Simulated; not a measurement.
Results of a calculation; reference values are marked as such.
Ionisation ladder of mendelevium, from Md XXIII to Md XLIV. Each ion is in the ground configuration listed by NIST, and IE = E(next ion) - E(this ion). Level of theory: non-relativistic Kohn-Sham, TPSS, spin-polarised, spherical densities, point nucleus; open shells are filled with parallel spins first (spin-orbit coupling, left out, can overturn this in heavy ions); meta-GGA in the generalised Kohn-Sham scheme; relativity is left out, which matters for an element this heavy (a radial shooting solver on a logarithmic mesh with Libxc functionals).

\begin{tabular}{lrrrrrrrrr}
species & configuration & E (hartree) & IE, Delta-SCF (eV) & -e(HOMO) (eV) & HOMO & <r> HOMO (bohr) & IE, NIST (eV) & kind & error (eV) \\ \hline
Md XXIII & [Xe] 4f14 5d10 6s1 & -31870.7286 & 437.60 & 428.03 & 6s up & 1.10 & 486 & theory & -48.4 \\
Md XXIV & [Xe] 4f14 5d10 & -31854.6471 & 668.84 & 652.57 & 5d & 0.671 & 659 & theory & +9.8 \\
Md XXV & [Xe] 4f14 5d9 & -31830.0675 & 701.57 & 685.16 & 5d down & 0.666 & 690 & theory & +11.6 \\
Md XXVI & [Xe] 4f14 5d8 & -31804.2854 & 734.54 & 718.02 & 5d down & 0.661 & 723 & theory & +11.5 \\
Md XXVII & [Xe] 4f14 5d7 & -31777.2915 & 767.73 & 751.10 & 5d down & 0.655 & 760 & theory & +7.7 \\
Md XXVIII & [Xe] 4f14 5d6 & -31749.0779 & 801.09 & 784.39 & 5d down & 0.651 & 794 & theory & +7.1 \\
Md XXIX & [Xe] 4f14 5d5 & -31719.6383 & 844.29 & 827.01 & 5d up & 0.645 & 828 & theory & +16.3 \\
Md XXX & [Xe] 4f14 5d4 & -31688.6113 & 879.00 & 861.60 & 5d up & 0.640 & 885 & theory & -6.0 \\
Md XXXI & [Xe] 4f14 5d3 & -31656.3086 & 913.94 & 896.44 & 5d up & 0.636 & 920 & theory & -6.1 \\
Md XXXII & [Xe] 4f14 5d2 & -31622.7220 & 949.06 & 931.47 & 5d up & 0.631 & 958 & theory & -8.9 \\
Md XXXIII & [Xe] 4f14 5d1 & -31587.8447 & 984.33 & 966.67 & 5d up & 0.627 & 994 & theory & -9.7 \\
Md XXXIV & [Xe] 4f14 & -31551.6713 & 1144.0 & 1125.9 & 5p & 0.605 & 1160 & theory & -16.0 \\
Md XXXV & [Kr] 4d10 4f14 5s2 5p5 & -31509.6304 & 1180.1 & 1162.1 & 5p down & 0.601 & 1210 & theory & -29.9 \\
Md XXXVI & [Kr] 4d10 4f14 5s2 5p4 & -31466.2635 & 1215.6 & 1198.0 & 5p down & 0.598 & 1250 & theory & -34.4 \\
Md XXXVII & [Kr] 4d10 4f14 5s2 5p3 & -31421.5898 & 1262.3 & 1243.7 & 5p up & 0.595 & 1290 & theory & -27.7 \\
Md XXXVIII & [Kr] 4d10 4f14 5s2 5p2 & -31375.2019 & 1299.2 & 1280.8 & 5p up & 0.591 & 1430 & theory & -130.8 \\
Md XXXIX & [Kr] 4d10 4f14 5s2 5p1 & -31327.4566 & 1335.6 & 1317.5 & 5p up & 0.588 & 1480 & theory & -144.4 \\
Md XL & [Kr] 4d10 4f14 5s2 & -31278.3744 & 1441.5 & 1423.1 & 5s & 0.578 & 1620 & theory & -178.5 \\
Md XLI & [Kr] 4d10 4f14 5s1 & -31225.3991 & 1482.8 & 1464.2 & 5s up & 0.575 & 1660 & theory & -177.2 \\
Md XLII & [Kr] 4d10 4f14 & -31170.9067 & 2030.4 & 1992.7 & 4f & 0.284 & 1840 & theory & +190.4 \\
Md XLIII & [Kr] 4d10 4f13 & -31096.2902 & 2106.4 & 2068.3 & 4f down & 0.281 & 1930 & theory & +176.4 \\
Md XLIV & [Kr] 4d10 4f12 & -31018.8817 & 2183.3 & 2144.7 & 4f down & 0.279 & 2020 & theory & +163.3 \\
\end{tabular}

Reference values: NIST Atomic Spectra Database (exp. = measured, semi-emp. = semi-empirical, theory = theoretical value adopted there). The ionisation energy per charge of the ion left behind rises most, in proportion, at Md XXIV ([Xe] 4f14 5d10), from 19.026 to 27.868 eV. Relativity is left out here, which matters for elements this heavy. Open shells are spherical and high-spin; term and fine-structure splittings are not resolved.

Cost: 23 timed runs behind this took 0.17 to 0.25 s of wall time each (median 0.22 s), on one thread (processor not recorded).
